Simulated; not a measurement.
Reaction (ligand exchange at a B–O bond): `CCOB(O)O` + `C[SeH]` → `C[Se]B(O)O` + `CCO`

Isolated molecules relaxed with PBE0-D4/def2-TZVP; ΔE leaves out vibrations. CBS: MP2 limit from def2 TZ/QZ plus the TZ coupled-cluster correction, frozen cores. Functionals use def2-TZVPP. B3LYP here is the variant with VWN-RPA as its local correlation; programs differ in this. For Se outer-core shells are correlated without core-valence functions, which leaves a few kJ/mol of doubt a bond. Scalar relativity is left out up to krypton. One conformer a species, not always the lowest.

```csv
level,ΔE (kJ/mol),difference from CCSD(T)/CBS
PBE0-D4,67.4,-2.9
B3LYP-D4,75.7,5.4
ωB97X-V,74.2,3.9
ωB97M-V,75.4,5.1
B2PLYP,76.1,5.8
PBE,63.9,-6.4
PBE0,68.9,-1.4
B3LYP,79.0,8.7
HF/def2-TZVPP,94.3,24.0
MP2/def2-TZVPP,67.4,-2.9
SCS-MP2/def2-TZVPP,72.9,2.6
CCSD/def2-TZVPP,77.2,6.9
CCSD(T)/def2-TZVPP,73.3,3.0
HF/def2-QZVPP,95.3,25.0
SCS-MP2/def2-QZVPP,71.9,1.6
MP2/CBS(def2),64.3,-6.0
CCSD(T)/CBS,70.3,0
```

Largest T1 diagnostic among the species: 0.011.

In def2-TZVPP, CCSD(T) changes the Hartree–Fock value by −21.0 kJ/mol (the triples alone add −3.8 kJ/mol) and MP2 changes it by −26.9 kJ/mol. From PBE to PBE0 (25 % exact exchange), in def2-TZVPP and without D4, ΔE moves by +5.0 kJ/mol. The D4 term adds −3.3 kJ/mol with B3LYP and −1.5 kJ/mol with PBE0; it sums over pairs of atoms, weighted by their polarisabilities, and B3LYP, whose exchange is more repulsive, gets the larger term.

CCSD(T)/CBS has its own doubt, a few kJ/mol and more with outer-core shells, so smaller differences from it don't rank the levels.

Wall times of runs on species here (6 to 13 atoms): PBE0-D4/def2-TZVPP single point (4 runs), 1.5 to 6.5 s each on 2 threads, plus one NVIDIA H100 GPU for one of the runs; PBE0-D4/def2-TZVP vibrational analysis (2 runs), 43 to 63 s each on 2 threads. The processor was AMD EPYC 7R13 (where recorded). Some hosts and some GPUs were shared with other jobs. The program was a development build.
